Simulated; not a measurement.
A made-up structure of C2H5BO, closed shell:

```
9
angstrom
B -0.2207 1.7976 -0.2542
O 0.3080 -1.7418 -0.0636
C -0.0030 -0.5066 0.2852
C 0.0927 0.5304 -0.5982
H -0.1008 2.6283 -1.1027
H -0.5978 2.0369 0.8602
H -0.3502 -0.2296 1.2777
H 0.2305 -2.4587 0.5852
H 0.6145 -1.9503 -0.9599
```

It is relaxed with PBE-D4/def2-SVP and then PBE0-D4/def2-TZVP. Atoms count as bonded within 1.22 times the sum of their covalent radii (H–H: 0.88 Å). The end point is not checked to be a true minimum.

Question: Does its bonding change? (A judgement: the text doesn't fix the answer.)

Answer: Computed: Yes. Formed: none; broken: O2–C3.

Where it ends: The first stage lowers the energy by 4.43 eV in 31 steps. It ends as a complex of C₂H₃B ([BH2][C][CH]) + H₂O:
```
atom    x (Å)    y (Å)    z (Å)
  B1  -0.3161   2.8139  -0.1175
  O2   0.2162  -3.0316   0.1746
  C3  -0.1056   0.1176   0.0292
  C4  -0.1987   1.3237  -0.0369
  H5  -0.6646   3.3327  -1.1357
  H6  -0.0606   3.4868   0.8360
  H7  -0.0168  -0.9514   0.0856
  H8   0.7994  -3.4354   0.8213
  H9   0.3201  -3.5501  -0.6266
```

Labels in which every atom is bracketed show which atoms are joined, not bond orders.

For scale, one of the runs: PBE0-D4/def2-TZVP relaxation, 154 basis functions, launched by `dft run in.yaml --threads 2 --pin off --events-out ev --progress --plain --max-ram 4352MiB`. Hardware: 2 CPU threads of an Arm Neoverse V2, shared host. Wall time about 71 s.
